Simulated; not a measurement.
Match the barriers

Saddle point of CH11NOSi, closed shell (CH₆Si ([CH3][SiH3]) + H₂O + NH₃ → SiNH₅ ([NH2][SiH3]) + CH₄ + H₂O; bonds formed: Si1–N7, C2–H8, H6–O9; bonds broken: Si1–C2, H6–N7, H8–O9), PBE0-D4/def2-TZVP structure:

Si1  (-0.756, 0.403, -1.052)
C2  (0.613, -1.456, -0.146)
H3  (-1.473, 1.594, -1.656)
H4  (-1.871, -0.265, -0.346)
H5  (-0.127, -0.193, -2.249)
H6  (0.122, 1.003, 1.072)
N7  (0.314, 1.453, 0.033)
H8  (0.148, -0.681, 1.034)
O9  (0.005, -0.015, 1.985)
H10  (0.988, -2.110, 0.657)
H11  (-0.013, -2.099, -0.771)
H12  (1.502, -1.191, -0.731)
H13  (1.301, 1.299, -0.149)
H14  (0.107, 2.443, -0.045)
H15  (-0.860, -0.184, 2.365)
(Å)

Basis: def2-TZVPP, with def2-QZVPP for the basis limit; cores frozen in the correlated methods. Extrapolation: Hartree–Fock as exp(−7.88 √X), correlation as X^−2.97. Four methods, as single points on the PBE0-D4 structures, gave these electronic barriers from the start structure: 194.2, 206.5, 254.5, 329.6 kJ/mol.

(1) The methods were, in alphabetical order, BHLYP-D4, HF, PBE-D4, r2SCAN-D4. Which gave which? (Judge from chemistry; the calculation decides.)

T1 diagnostic: at most 0.011.

Results:

(1) The calculation gives: PBE-D4 194.2; r2SCAN-D4 206.5; BHLYP-D4 254.5; HF 329.6 kJ/mol. For comparison, CCSD(T) at an estimated basis limit (MP2 extrapolated from triple and quadruple zeta, plus CCSD(T) − MP2 in triple zeta) gives 237.5 kJ/mol.

Labels in which every atom is bracketed show which atoms are joined, not bond orders.

For scale, one of the runs: CCSD(T)/def2-TZVPP, 289 basis functions, launched by `dft run in.yaml --threads 8 --pin off --events-out ev --progress --plain --max-ram 19148MiB`. Hardware: 8 CPU threads of an Arm Neoverse V2, shared host. Wall time 100 s; peak host memory 9.2 GiB.
